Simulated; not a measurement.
Results of a calculation; reference values are marked as such.
Po VII, 78 electrons, occupied as [Xe] 4f14 5d10. Code: a radial shooting solver on a logarithmic mesh with Libxc functionals. Model: Dirac Kohn-Sham, BLYP, spin-unpolarised, spherical densities, finite nucleus; Fermi nuclear charge, rms radius 5.5628 fm.

Spin-orbit splittings of the eigenvalues, e(l+1/2) - e(l-1/2), with zeta = 2 splitting/(2l+1) and mean radii in bohr:

| shell | occ. | splitting (eV) | zeta (eV) | <r> j=l-1/2 | <r> j=l+1/2 |
|---|---|---|---|---|---|
| 2p | 6 | 2457 | 1638 | 0.05291 | 0.06208 |
| 3p | 6 | 552.0 | 368.0 | 0.1587 | 0.1754 |
| 3d | 10 | 116.6 | 46.63 | 0.1521 | 0.1571 |
| 4p | 6 | 137.0 | 91.33 | 0.3703 | 0.4052 |
| 4d | 10 | 25.57 | 10.23 | 0.4078 | 0.4189 |
| 4f | 14 | 5.987 | 1.710 | 0.4258 | 0.4318 |
| 5p | 6 | 27.44 | 18.29 | 0.8561 | 0.9409 |
| 5d | 10 | 3.658 | 1.463 | 1.117 | 1.150 |

The run behind this took 0.12 s on one thread (processor not recorded).
